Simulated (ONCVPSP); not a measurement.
How hard is this Fr ONCV potential?

ONCVPSP 4.0.1 input, shortened (lines: element, Z, core and valence counts, functional; n l f; lmax; l rc ep ncon nbas qcut; lloc lpopt rc5 dvloc0; l nproj debl; icmod fcfact rcfact), LDA (Perdew-Zunger), non-relativistic:

```
  Fr 87.00   13    3        3      upf
    1    0    2.00
    2    0    2.00
    2    1    6.00
    3    0    2.00
    3    1    6.00
    3    2   10.00
    4    0    2.00
    4    1    6.00
    4    2   10.00
    4    3   14.00
    5    0    2.00
    5    1    6.00
    5    2   10.00
    6    0    2.00
    6    1    6.00
    7    0    0.75
    2
    0    3.10    0.00    4    7    4.40
    1    3.05    0.00    3    6    3.80
    2    2.70    0.43    4    8    3.50
    4    5    2.70    3.00
    0    2    3.40
    1    2    1.70
    2    2    2.20
    3    5.50    1.65
```

In the d channel the program set the typed energies aside and used 0.050, 2.250 Ha.

For each optimised wave give the share of its norm inside rc, the residual kinetic energy above qcut (Ha) and the cutoffs (Ha) for errors of 10, 1, 0.1 and 0.01 mHa per electron.

| wave | norm inside rc | residual KE | 10 mHa | 1 mHa | 0.1 mHa | 0.01 mHa |
| --- | --- | --- | --- | --- | --- | --- |
| 6s | 0.944 | 1.5e-07 | 4.0 | 5.7 | 6.9 | 8.1 |
| 7s | 0.058 | 1.5e-07 | 2.2 | 5.0 | 6.6 | 7.9 |
| 6p | 0.838 | 4.4e-06 | 2.1 | 2.8 | 5.1 | 7.0 |
| p projector 2 | 0.233 | 8.7e-05 | 3.0 | 5.2 | 7.4 | 17.6 |
| d projector 1 | 0.085 | 1.3e-05 | 1.6 | 2.6 | 3.6 | 7.0 |
| d projector 2 | 0.181 | 4.7e-03 | 4.9 | 7.5 | 20.3 | 35.1 |

The occupied waves need 5.7 Ha and 6.9 Ha for 1 and 0.1 mHa. Note: ghosts flagged at negative energy: s at -251.9 eV; no localised positive-energy state flagged. A true bound ghost makes a file unfit for plane-wave use.

The ONCVPSP run behind this took 4.4 s of wall time on one thread (processor not recorded).
